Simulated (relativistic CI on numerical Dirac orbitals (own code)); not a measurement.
## Ts⁹³⁺: computed level list

Method of calculation: Dirac-Coulomb-Breit CI, orbitals from a KLI potential per configuration, model QED, unscaled Slater integrals (own radial code, finite nucleus).

CI space (outside the closed core [Ne]): 3s2.3p6.3d6, 3s2.3p5.3d7, 3s2.3p4.3d8, 3s.3p6.3d7, 3p6.3d8, 3s2.3p6.3d5.4s, 3s.3p5.3d8, 3s2.3p6.3d5.4p, 3s2.3p6.3d5.4d, 3s2.3p4.3d7.4s, 3s2.3p5.3d6.4s, 3s2.3p6.3d4.4s2, 3s2.3p6.3d5.4f, 3s2.3p5.3d5.4s2, 3s2.3p6.3d5.5s, 3s.3p6.3d6.4s. Levels of other configurations are missing.

The lowest level is 3s2.3p6.3d6 3F_4, with 43 % of that term; Hund's rules for 3s2.3p6.3d6 give 5D with J = 4, of which the calculation keeps J, while another term leads.

| No. | Configuration | Term | J | E (eV) | % | Landé g | jj configuration (%) |
| --- | --- | --- | --- | --- | --- | --- | --- |
| 1 | 3s2.3p6.3d6 | 3F | 4 | 0.00 | 43 | 1.177 | 3d5/2^2 (100) |
| 2 | 3s2.3p6.3d6 | 3P | 2 | 17.37 | 34 | 1.184 | 3d5/2^2 (100) |
| 3 | 3s2.3p6.3d6 | 3P | 0 | 57.58 | 60 |  | 3d5/2^2 (100) |
| 4 | 3s2.3p6.3d6 | 5D | 4 | 589.72 | 47 | 1.163 | 3d3/2^3 3d5/2^3 (100) |
| 5 | 3s2.3p6.3d6 | 5D | 3 | 591.77 | 49 | 1.261 | 3d3/2^3 3d5/2^3 (100) |
| 6 | 3s2.3p6.3d6 | 3H | 6 | 597.90 | 61 | 1.069 | 3d3/2^3 3d5/2^3 (100) |
| 7 | 3s2.3p6.3d6 | 3G | 5 | 600.62 | 63 | 1.106 | 3d3/2^3 3d5/2^3 (100) |
| 8 | 3s2.3p6.3d6 | 5D | 1 | 602.36 | 37 | 1.153 | 3d3/2^3 3d5/2^3 (100) |
| 9 | 3s2.3p6.3d6 | 3F | 2 | 618.25 | 46 | 0.996 | 3d3/2^3 3d5/2^3 (100) |
| 10 | 3s2.3p6.3d6 | 3D | 3 | 620.08 | 35 | 1.051 | 3d3/2^3 3d5/2^3 (100) |
| 11 | 3s2.3p6.3d6 | 3P | 0 | 635.47 | 48 |  | 3d3/2^3 3d5/2^3 (99) |
| 12 | 3s2.3p6.3d6 | 1G | 4 | 646.19 | 52 | 1.030 | 3d3/2^3 3d5/2^3 (100) |
| 13 | 3s2.3p6.3d6 | 3F | 3 | 650.68 | 60 | 1.035 | 3d3/2^3 3d5/2^3 (100) |
| 14 | 3s2.3p6.3d6 | 3P | 1 | 652.74 | 78 | 1.291 | 3d3/2^3 3d5/2^3 (100) |
| 15 | 3s2.3p6.3d6 | 1D | 2 | 652.91 | 35 | 1.094 | 3d3/2^3 3d5/2^3 (100) |
| 16 | 3s2.3p6.3d6 | 5D | 2 | 1191.54 | 66 | 1.377 | 3d3/2^2 3d5/2^4 (100) |
| 17 | 3p5.3d7(4F) | 5G° | 6 | 1193.58 | 52 | 1.209 | 3p3/2^3 3d5/2^3 (100) |
| 18 | 3s2.3p6.3d6 | 5D | 0 | 1196.16 | 68 |  | 3d3/2^2 3d5/2^4 (100) |
| 19 | 3s2.3p6.3d6 | 3H | 4 | 1196.66 | 42 | 1.089 | 3d3/2^2 3d5/2^4 (100) |
| 20 | 3s2.3p6.3d6 | 3H | 5 | 1202.27 | 63 | 1.061 | 3d3/2^2 3d5/2^4 (100) |
| 21 | 3s2.3p6.3d6 | 5D | 3 | 1203.54 | 41 | 1.183 | 3d3/2^2 3d5/2^4 (100) |
| 22 | 3s2.3p6.3d6 | 1I | 6 | 1204.08 | 61 | 1.030 | 3d3/2^2 3d5/2^4 (100) |
| 23 | 3p5.3d7(2G) | 3G° | 5 | 1212.45 | 47 | 1.191 | 3p3/2^3 3d5/2^3 (100) |
| 24 | 3p5.3d7(2D) | 3P° | 0 | 1217.62 | 61 |  | 3p3/2^3 3d5/2^3 (100) |
| 25 | 3p5.3d7(2P) | 3D° | 3 | 1218.89 | 49 | 1.200 | 3p3/2^3 3d5/2^3 (100) |
| 26 | 3s2.3p6.3d6 | 3F | 3 | 1219.03 | 42 | 0.974 | 3d3/2^2 3d5/2^4 (100) |
| 27 | 3s2.3p6.3d6 | 1G | 4 | 1220.96 | 47 | 1.008 | 3d3/2^2 3d5/2^4 (100) |
| 28 | 3s2.3p6.3d6 | 3D | 1 | 1221.90 | 51 | 0.957 | 3d3/2^2 3d5/2^4 (100) |
| 29 | 3s2.3p6.3d6 | 3F | 2 | 1227.02 | 35 | 1.028 | 3d3/2^2 3d5/2^4 (100) |
| 30 | 3p5.3d7(2P) | 3P° | 2 | 1245.92 | 34 | 1.228 | 3p3/2^3 3d5/2^3 (100) |

Energies count from the lowest computed level; ° marks odd parity. Percentages are summed over parent terms; the parents shown are those of the largest component, closed shells are left out there. Filled j subshells are mostly left out of the jj labels.

The mean weight of the leading LS term, summed over parents, in these 30 levels is 50 %, and that of the leading jj configuration (from the same eigenvectors) 100 %, so jj coupling describes them better and the LS labels are nominal.

At this charge energies of transitions that change n are usually good to better than 1 %, and those within a shell (Δn = 0) to a few per cent.

LS names give the leading component of a level, which can be under half, so a name can repeat, a term be missing and a line seem to break the LS rules.

Run time: the calculation behind this took 1.4 s on one thread (processor not recorded).
